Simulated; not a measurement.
Q: Predict a relaxed structure of trans-Mn(NH3)2(malonaldehydate)2 (C6H12MnN2O4), charge 0, sextet, at PBE-D4/def2-SVP.

A: 
Cartesian coordinates in Å:
```
C 2.974 0.291 0.160
C 2.854 1.287 1.159
C 1.704 1.474 1.966
C -3.084 -0.196 -0.313
C -3.012 -0.941 -1.513
C -1.812 -1.391 -2.111
Mn -0.045 -0.187 0.082
N 0.005 -2.061 1.365
N 0.175 1.791 -1.041
O 2.079 -0.513 -0.237
O 0.593 0.871 1.874
O -2.126 0.187 0.424
O -0.626 -1.223 -1.697
H -0.768 -2.734 1.291
H 0.063 -1.760 2.348
H 0.878 -2.565 1.155
H 1.041 2.277 -0.765
H -0.608 2.427 -0.841
H 0.208 1.661 -2.060
H 3.982 0.213 -0.333
H 3.740 1.900 1.382
H 1.796 2.249 2.775
H -4.118 0.090 0.021
H -3.958 -1.182 -2.021
H -1.932 -1.966 -3.070
```
Point group Cs (tolerance 0.1 Å). The metal has 6 neighbours: N 2.27 Å, N 2.29 Å, O 2.17 Å, O 2.18 Å, O 2.14 Å, O 2.14 Å. This is one stationary point.

Cost: the PBE-D4/def2-SVP relaxation behind this (25 atoms in its input) took 36 s (wall time) on one NVIDIA H100 GPU, with 2 threads of AMD EPYC 7R13. The host and GPU were shared with other jobs. The program was a development build.
